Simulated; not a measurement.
Species: Lr. Configuration: [Rn] 5f14 7s2 7p1 (the NIST ground configuration). All-electron calculation, scalar-relativistic Kohn-Sham, PBE, spin-unpolarised, spherical densities, finite nucleus; Fermi nuclear charge, rms radius 5.95 fm (estimated from 0.836 A^(1/3) + 0.57 fm); hard spherical wall at 5 bohr. Program: a radial shooting solver on a logarithmic mesh with Libxc functionals.

Radial electron density D(r) = 4 pi r^2 rho(r):

```
   r/bohr * D(r) (the largest magnitude, 209, reaches the edge; | marks zero)
 0.002443 |                         *
 0.002844 |                            *
 0.003284 |                               *
 0.003793 |                                  *
 0.004416 |                                     *
   0.0051 |                                      *
  0.00589 |                                        *
 0.006856 |                                        *
 0.007918 |                                       *
 0.009145 |                                      *
  0.01065 |                                    *
   0.0123 |                                   *
   0.0142 |                                  *
  0.01653 |                                   *
  0.01909 |                                     *
  0.02205 |                                          *
  0.02567 |                                               *
  0.02964 |                                                    *
  0.03423 |                                                      *
  0.03985 |                                                     *
  0.04603 |                                                  *
  0.05315 |                                             *
  0.06139 |                                           *
  0.07146 |                                            *
  0.08253 |                                                 *
  0.09532 |                                                     *
    0.111 |                                                    *
   0.1281 |                                              *
    0.148 |                                       *
   0.1723 |                                  *
    0.199 |                                    *
   0.2298 |                                        *
   0.2675 |                                       *
    0.309 |                                *
   0.3568 |                      *
   0.4154 |                *
   0.4797 |              *
    0.554 |              *
    0.645 |             *
   0.7449 |           *
   0.8602 |        *
    1.001 |      *
    1.157 |    *
    1.336 |   *
    1.543 |  *
    1.796 | *
    2.074 |*
    2.395 |*
    2.788 |*
     3.22 *
    3.719 *
    4.329 *
```

D(r) has 5 maxima, at r = 0.00664, 0.0356, 0.102, 0.243, 0.558 bohr, and minima at 0.0143, 0.0634, 0.176, 0.487 bohr, inside which lie 1.80, 10.71, 30.35, 63.24 electrons.

Timing: the calculation behind this took 0.19 s of wall time on one thread (processor not recorded).
